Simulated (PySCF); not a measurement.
Al(Cl)2(OH)(MeCN) (C2H4AlCl2NO), SMILES CC#N.[OH][Al]([Cl])[Cl] (of its parts, which are bonded in the computed structure), neutral, multiplicity 1. Atoms are numbered in the order given.

```xyz
11

Al     0.5317     0.2149    -0.5736
Cl     1.0700     1.9189     0.6001
Cl     1.6687    -1.5436    -0.1422
O     -0.0291     0.4640    -2.1881
H      0.5949     0.7212    -2.8839
C     -3.4482    -0.9074     1.4519
C     -2.2147    -0.5511     0.7848
N     -1.2212    -0.2652     0.2521
H     -3.3684    -1.9317     1.8676
H     -4.2892    -0.8728     0.7312
H     -3.6482    -0.1953     2.2774
```
Charge 0, spin multiplicity 1.

Coordinates come from a PBE-D3(BJ)/def2-SVP optimisation. Other conformers were not sampled.

Two levels are set side by side: PBE/pcSseg-1 (PySCF) and HF/pcSseg-1 (PySCF). GIAO shifts against H2O (¹⁷O), HCl (³⁵Cl), NH3 (¹⁵N), TMS (¹H), TMS (¹³C) at the same level; non-relativistic, no solvent, atoms listed together averaged. Without spin–orbit terms, shifts of atoms bonded to Cl or Br come out too high at both levels. Differences are taken from unrounded values.

| quantity | HF |
|---|---|
| δ(³⁵Cl) of Cl2, Cl3 (ppm) | -54.7 |
| δ(¹⁷O) of O4 (ppm) | 22.4 |
| δ(¹H) of H5 (ppm) | 1.73 |
| δ(¹³C) of C6 (ppm) | 4.7 |
| δ(¹³C) of C7 (ppm) | 134.7 |
| δ(¹⁵N) of N8 (ppm) | 238.1 |
| δ(¹H) of H9, H10, H11 (ppm) | 3.07 |

Task: What does PBE give, and how far is it from HF? (The exact figures need the calculation; the answer reports its results.)

Result: 
| quantity | PBE | PBE minus HF |
|---|---|---|
| δ(³⁵Cl) of Cl2, Cl3 (ppm) | 17.3 | 72.0 |
| δ(¹⁷O) of O4 (ppm) | 54.2 | 31.8 |
| δ(¹H) of H5 (ppm) | 1.58 | -0.15 |
| δ(¹³C) of C6 (ppm) | 4.7 | 0.0 |
| δ(¹³C) of C7 (ppm) | 122.7 | -11.9 |
| δ(¹⁵N) of N8 (ppm) | 235.5 | -2.5 |
| δ(¹H) of H9, H10, H11 (ppm) | 2.84 | -0.23 |

Rough cost on one machine, each run with all the roots and properties that it gave: HF against PBE within a factor of 2.
